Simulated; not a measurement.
`N#[C][GeH2][SH]` + PH₃ → `[PH2][GeH2][SH]` + `C#N` at 500 K and 1 bar (ligand exchange at a Ge–C bond).

Gas-phase electronic energies from the program, PBE0-D4/def2-TZVP geometries. CBS: MP2 limit from def2 TZ/QZ plus the TZ coupled-cluster correction, frozen cores. This one scheme is used for every species. For Ge outer-core shells are correlated without core-valence functions, which leaves a few kJ/mol of doubt a bond. Scalar relativity is left out up to krypton. One conformer a species, not always the lowest.

```json
{"species": "`N#[C][GeH2][SH]`", "CCSD(T)/CBS energy (Eh)": "-2568.44773", "H − E (kJ/mol)": "127.7", "S (J/(mol·K))": "386.9"}
{"species": "PH₃", "CCSD(T)/CBS energy (Eh)": "-342.72256", "H − E (kJ/mol)": "81.5", "S (J/(mol·K))": "231.4"}
{"species": "`[PH2][GeH2][SH]`", "CCSD(T)/CBS energy (Eh)": "-2817.85197", "H − E (kJ/mol)": "154.7", "S (J/(mol·K))": "396.8"}
{"species": "`C#N`", "CCSD(T)/CBS energy (Eh)": "-93.32098", "H − E (kJ/mol)": "60.1", "S (J/(mol·K))": "220.8"}
```

H − E and S are ideal-gas, rigid-rotor, harmonic terms from PBE0-D4/def2-TZVP, for one conformer and one mirror image of each species. 1 Eh = 2625.50 kJ/mol, R = 8.31446 J/(mol·K).

By hand: ΔE, ΔH, ΔS and ΔG.

ΔE = (-2817.85197) + (-93.32098) − (-2568.44773) − (-342.72256) = -0.00266 Eh = -7.0 kJ/mol. Δ(H − E) = 154.7 + 60.1 − 127.7 − 81.5 = 5.6, so ΔH = -1.4 kJ/mol. ΔS = 396.8 + 220.8 − 386.9 − 231.4 = -0.7 J/(mol·K). ΔG = -1.4 − 500 × (-0.7)/1000 = -1.0 kJ/mol.

By hand: the equilibrium constant, and the temperature at which ΔG would vanish if ΔH and ΔS stayed fixed.

log₁₀ K = −ΔG/(RT ln 10) = 0.1. ΔG = 0 at ΔH/ΔS = 2000 K, though so small a ΔH makes that figure unsure.

The number of gas molecules stays the same, so ΔS is small and ΔH decides. The sign of ΔG lies within the doubt. A doubt of 5 kJ/mol in ΔE shifts log₁₀ K by 0.5 here. Other conformers and mirror images would add mixing entropy, several J/(mol·K) or more a flexible species. These are equilibria of isolated gas molecules and say nothing of rates. Largest T1 diagnostic: 0.014 (customary marks: 0.02 for closed shells, 0.045 for open ones).

Wall-clock times of runs on species here (3 to 8 atoms): PBE0-D4/def2-TZVP relaxation (4 runs), 1.3 to 29 s each; PBE0-D4/def2-TZVP vibrational analysis (4 runs), 3.6 s to 2.4 min each. They ran on 2 threads of Arm Neoverse V1 or Intel Xeon 6975P-C (where recorded). Some hosts were shared with other jobs. The program was a development build.
